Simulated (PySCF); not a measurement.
Isomers of C5H5F3S, one GFN2-xTB conformer each. Single-point energies are computed at PBE0/pcSseg-1 (PySCF, gas phase, no added dispersion term), electronic only.

Question: Rank them by PBE0/pcSseg-1 energy, lowest first (kJ/mol).
A. `[CH2:1]=[CH:2]/[CH:3]=[CH:4]/[S:5][C:6]([F:7])([F:8])[F:9]` with C1–C2–C3–C4 180°, C3–C4–S5–C6 -6°
B. `[F:1][C:2]([F:3])=[C:4]([F:5])[CH:6]1[CH2:7][S:8][CH2:9]1` with C2–C4–C6–C7 125°, C4–C6–C7–S8 138°, C6–C7–S8–C9 -15°, C7–S8–C9–C6 15°, C4–C6–C9–S8 -138°
C. `[CH:1]#[C:2][C@@H:3]([F:4])[C:5]([F:6])([F:7])[CH2:8][SH:9]` with C2–C3–C5–F6 -178°, C3–C5–C8–S9 58°, C5–C8–S9–H 64°

Answer: A (0.0), B (50.1), C (106.9).

As drawn, the lowest has a C=C bond outside aromatic rings, which the highest lacks; the highest has a C≡C bond and an S–H bond, which the lowest lacks. GFN2-xTB itself gives, in the same order: 33.4, 0.0, 87.4. GFN2-xTB puts FC(F)=C(F)C1CSC1 lowest instead; measured from each level's own lowest isomer, the values differ by up to 50.1 kJ/mol (FC(F)=C(F)C1CSC1: 0.0 against 50.1).

Q: Which frontier levels, dipoles and rotational constants go with these structures?

A: 
```json
{"SMILES": "C=C/C=C/SC(F)(F)F", "HOMO (eV, PBE0/pcSseg-1)": "-6.58", "LUMO (eV)": "-1.15", "dipole (D)": "1.67", "A, B, C (MHz)": "2666, 768.1, 665.2"}
{"SMILES": "FC(F)=C(F)C1CSC1", "HOMO (eV, PBE0/pcSseg-1)": "-6.59", "LUMO (eV)": "-0.41", "dipole (D)": "0.97", "A, B, C (MHz)": "3292, 700.1, 640.5"}
{"SMILES": "C#C[C@@H](F)C(F)(F)CS", "HOMO (eV, PBE0/pcSseg-1)": "-7.53", "LUMO (eV)": "-0.19", "dipole (D)": "2.42", "A, B, C (MHz)": "1649, 1121, 889.6"}
```

Time and hardware: 3 timed runs behind this (PBE0/pcSseg-1 NMR shielding; inputs of 14 atoms) took 21 to 60 s of wall time each, on one thread of various AMD EPYC and Arm Neoverse processors. The hosts were shared, so the times are rough.
